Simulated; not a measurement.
Question: Th10+, configuration [Hg]. Method: non-relativistic Kohn-Sham, LDA (Slater exchange, Perdew-Wang correlation), spin-unpolarised, spherical densities, point nucleus; relativity is left out, which matters for an element this heavy; computed with a radial shooting solver on a logarithmic mesh with Libxc functionals. Some entries of the table are withheld. Estimate them.

orbital  occ.  eigenvalue (hartree)  <1/r> (bohr^-1)  <r^2> (bohr^2)
1s          2             -3529.200              (1)       0.0003776
2s          2             -613.0712            21.18        0.005808
2p          6             -592.9449            21.23        0.004266
3s          2             -156.7710              (2)         0.03514
3p          6             -146.9494            8.283         0.03209
3d         10             -128.5436            8.232             (3)
4s          2             -42.47107            3.745          0.1596
4p          6             -37.98224            3.669          0.1606
4d         10             -29.61206            3.516          0.1605
4f         14             -18.05461            3.269          0.1544
5s          2                   (4)            1.732          0.6795
5p          6             -11.12250            1.645          0.7424
5d         10              -8.12697            1.455          0.9213
6s          2              -5.37574           0.8495           2.634
6p          0              -4.76996           0.7957           2.994
7s          0              -2.97403           0.5073           7.576

Answer: 
(1) 1s <1/r> (bohr^-1): 89.40
(2) 3s <1/r> (bohr^-1): 8.317
(3) 3d <r^2> (bohr^2): 0.02433
(4) 5s eigenvalue (hartree): -12.83903

Cost: the run behind this took 0.13 s (wall time) on one thread (processor not recorded).
